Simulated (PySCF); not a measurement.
## ²⁹Si chemical shifts

How the numbers were obtained: PBE0/pcSseg-1 with gauge-including orbitals, GFN2-xTB structure, in PySCF 2.14.0 with density-fitted response routines (gas phase, one computed conformer, rapidly exchanging positions averaged, no relativistic terms).

Shieldings were converted by a linear fit to measured shifts: ²⁹Si (scatter 8.9 ppm rms, 25.8 ppm with the 6 outliers that the fit left out vs TMS, solution or neat liquid). Occasional misses reach two or three times the rms, and more in compound classes unlike the fitted ones.

Q: Give the ²⁹Si shifts of `C[Si@@H]([SiH3])[SiH2][C@@H](F)C=O`, `CC(=S)OCC[SiH3]`, `C=C(C)CCO[SiH](F)F`, `CC(C)O[SiH2]C#C[SiH3]`, `COC[SiH]1CSC1`.

A: 
```json
{"compound": "[CH3:1][Si@@H:2]([SiH3:3])[SiH2:4][C@@H:5]([F:6])[CH:7]=[O:8]", "environment": "Si4: silicon bonded to C, Si, 2 H", "δ (ppm)": "-56.0"}
{"compound": "[CH3:1][Si@@H:2]([SiH3:3])[SiH2:4][C@@H:5]([F:6])[CH:7]=[O:8]", "environment": "Si2: silicon bonded to C, 2 Si, H", "δ (ppm)": "-78.6"}
{"compound": "[CH3:1][Si@@H:2]([SiH3:3])[SiH2:4][C@@H:5]([F:6])[CH:7]=[O:8]", "environment": "Si3: silicon bonded to Si, 3 H", "δ (ppm)": "-98.0"}
{"compound": "CC(=S)OCC[SiH3]", "environment": "silicon bonded to C, 3 H", "δ (ppm)": "-68.2"}
{"compound": "C=C(C)CCO[SiH](F)F", "environment": "silicon bonded to 2 F, O, H", "δ (ppm)": "-64.3"}
{"compound": "[CH3:1][CH:2]([CH3:3])[O:4][SiH2:5][C:6]#[C:7][SiH3:8]", "environment": "Si5: silicon bonded to C, O, 2 H", "δ (ppm)": "-54.5"}
{"compound": "[CH3:1][CH:2]([CH3:3])[O:4][SiH2:5][C:6]#[C:7][SiH3:8]", "environment": "Si8: silicon bonded to C, 3 H", "δ (ppm)": "-88.8"}
{"compound": "COC[SiH]1CSC1", "environment": "silicon bonded to 3 C, H, in a 4-membered ring", "δ (ppm)": "-6.7"}
```

Timing: 5 timed runs behind this (PBE0/pcSseg-1 NMR shielding; inputs of 17 to 20 atoms) needed 37 to 99 s of wall time each (median 76 s), on one thread of various Arm Neoverse and Intel Xeon processors. The hosts were shared with other jobs, which can slow a run.
